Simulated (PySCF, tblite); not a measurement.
Isomers of C4H6F4Si. Computed with GFN2-xTB (tblite): harmonic, unscaled wavenumbers at the GFN2-xTB geometry, gas phase. The method is semi-empirical: single wavenumbers can be off by several per cent or more. Modes of hydrogen on silicon can be 10 to 20 % off. One conformer each.

Electronic energies: PBE0/pcSseg-1 single points on the GFN2-xTB geometries (PySCF, gas phase).

| SMILES | electronic energy, lowest = 0 (kJ/mol) |
| --- | --- |
| C/C(F)=C/C(F)(F)[SiH2]F | 0.0 |
| C[SiH2]/C(F)=C/C(F)(F)F | 87.9 |
| FCC(F)(F)[Si@@H]1C[C@H]1F | 244.1 |

Task: How do GFN2-xTB zero-point energies change the relative energies?

Result: 
```json
{"SMILES": "C/C(F)=C/C(F)(F)[SiH2]F", "ZPE (kJ/mol)": "239.8", "of it from modes above 1550 cm⁻¹": "112.4", "electronic (kJ/mol)": "0.0", "with ZPE, lowest = 0 (kJ/mol)": "0.0", "lowest mode (cm⁻¹)": "46", "rings": "0"}
{"SMILES": "C[SiH2]/C(F)=C/C(F)(F)F", "ZPE (kJ/mol)": "236.0", "of it from modes above 1550 cm⁻¹": "110.5", "electronic (kJ/mol)": "87.9", "with ZPE, lowest = 0 (kJ/mol)": "84.1", "lowest mode (cm⁻¹)": "20", "rings": "0"}
{"SMILES": "FCC(F)(F)[Si@@H]1C[C@H]1F", "ZPE (kJ/mol)": "245.7", "of it from modes above 1550 cm⁻¹": "105.0", "electronic (kJ/mol)": "244.1", "with ZPE, lowest = 0 (kJ/mol)": "249.9", "lowest mode (cm⁻¹)": "33", "rings": "1"}
```

The zero-point energies span 9.7 kJ/mol, from `C[SiH2]/C(F)=C/C(F)(F)F` to `FCC(F)(F)[Si@@H]1C[C@H]1F`. The order is unchanged.

Task: And how do the electronic energies of GFN2-xTB itself compare?

Result: `C/C(F)=C/C(F)(F)[SiH2]F` 0.0; `C[SiH2]/C(F)=C/C(F)(F)F` 195.1; `FCC(F)(F)[Si@@H]1C[C@H]1F` 297.3 kJ/mol, lowest = 0. Against the energies above, taken from the same isomer `C/C(F)=C/C(F)(F)[SiH2]F`, the largest difference is 107.2 kJ/mol.

Wall-clock times with 15 atoms in the input, where recorded: PBE0/pcSseg-1 NMR shielding in PySCF (3 runs), 63 to 67 s each. They ran on one thread of Arm Neoverse N1 (where recorded). Each time covers all that its run computed. Some hosts were shared with other jobs.
